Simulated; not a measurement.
The numbers below are computed, except where a source is named.
Hg I, 80 electrons, occupied as [Kr] 4d10 4f14 5s2 5p5.75 5d10 6s2 6p0.25 (fractional occupations, a model configuration).

Code: a radial shooting solver on a logarithmic mesh with Libxc functionals. Model: scalar-relativistic Kohn-Sham, PW91, spin-polarised, spherical densities, point nucleus; open shells are filled with parallel spins first (spin-orbit coupling, left out, can overturn this in heavy ions).

Energy parts (hartree):
total: -19623.9379
kinetic: 22035.9779
electron-nucleus: -48887.9682
Hartree: 7600.0849
exchange-correlation: -372.0325

Orbitals (lengths in bohr, moments of r in powers of bohr):
orbital,occ.,eigenvalue (hartree),<1/r>,<r>,<r^2>
1s up,1,-3057.442,97.67,0.01658,0.0003805
1s down,1,-3057.440,97.67,0.01658,0.0003805
2s up,1,-541.9391,22.91,0.06991,0.005793
2s down,1,-541.9383,22.91,0.06991,0.005793
2p up,3,-467.2676,20.28,0.06328,0.004897
2p down,3,-467.2665,20.28,0.06328,0.004897
3s up,1,-128.6636,8.490,0.1806,0.03732
3s down,1,-128.6628,8.490,0.1806,0.03732
3p up,3,-107.0951,7.721,0.1821,0.03848
3p down,3,-107.0942,7.721,0.1821,0.03848
3d up,5,-84.42335,7.260,0.1650,0.03187
3d down,5,-84.42237,7.260,0.1650,0.03187
4s up,1,-28.35025,3.644,0.3992,0.1798
4s down,1,-28.34862,3.644,0.3992,0.1798
4p up,3,-21.28039,3.285,0.4254,0.2057
4p down,3,-21.27869,3.285,0.4254,0.2057
4d up,5,-12.89872,2.947,0.4489,0.2327
4d down,5,-12.89674,2.947,0.4489,0.2327
5s up,1,-4.42050,1.508,0.9001,0.9086
5s down,1,-4.41154,1.508,0.9002,0.9088
4f up,7,-3.60667,2.535,0.4824,0.2808
4f down,7,-3.60400,2.535,0.4822,0.2805
5p up,3,-2.51566,1.283,1.037,1.215
5p down,2.75,-2.50699,1.282,1.037,1.216
5d up,5,-0.41816,0.8971,1.477,2.594
5d down,5,-0.41183,0.8958,1.478,2.600
6s up,1,-0.28154,0.4830,2.640,8.005
6s down,1,-0.27676,0.4837,2.638,8.002
6p up,0.25,-0.05712,0.2892,4.494,24.64
6p down,0,-0.05121,0.2968,4.294,21.93

The highest occupied level is 6p up at -1.554 eV. The density falls to 0.001 e/bohr^3 at r = 4.36 bohr.

The run behind this needed 0.65 s on one thread (processor not recorded).
